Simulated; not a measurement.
Values are calculated unless marked as measured or tabulated.
Species: No+. Configuration: [Rn] 5f14 7s1. Code: a radial shooting solver on a logarithmic mesh with Libxc functionals. Model: scalar-relativistic Kohn-Sham, LDA (Slater exchange, Perdew-Wang correlation), spin-polarised, spherical densities, point nucleus; open shells are filled with parallel spins first (spin-orbit coupling, left out, can overturn this in heavy ions); hard spherical wall at 3 bohr.

Radial electron density D(r) = 4 pi r^2 rho(r):

r (bohr),D(r) (e/bohr),spin D(r)
0.0008576,33.33,0.00403
0.001135,45.66,0.00541
0.001489,60.87,0.00702
0.001971,79.84,0.00884
0.002587,100.7,0.0105
0.003422,122.6,0.0117
0.004528,141.3,0.0115
0.005944,152.0,0.00951
0.007865,151.7,0.00543
0.01032,142.0,0.00102
0.01366,132.3,-0.000241
0.01793,138.5,0.00574
0.02372,168.1,0.0180
0.03139,201.3,0.0237
0.0412,202.3,0.0114
0.05451,172.6,-0.000698
0.07155,168.4,0.0228
0.09467,199.7,0.0427
0.1243,185.6,0.000813
0.1644,135.9,0.0195
0.2175,145.9,0.0722
0.2855,140.9,-0.00373
0.3778,78.62,0.114
0.4959,55.46,0.107
0.6561,52.61,-0.0200
0.8612,36.10,0.345
1.14,21.72,0.182
1.508,12.11,0.0895
1.979,5.604,0.941
2.619,0.9204,0.388

D(r) has 5 maxima, at r = 0.00681, 0.0362, 0.103, 0.247, 0.559 bohr, and minima at 0.0146, 0.0640, 0.178, 0.504 bohr, inside which lie 1.81, 10.66, 30.21, 63.62 electrons.

The calculation behind this took 0.49 s on one thread (processor not recorded).
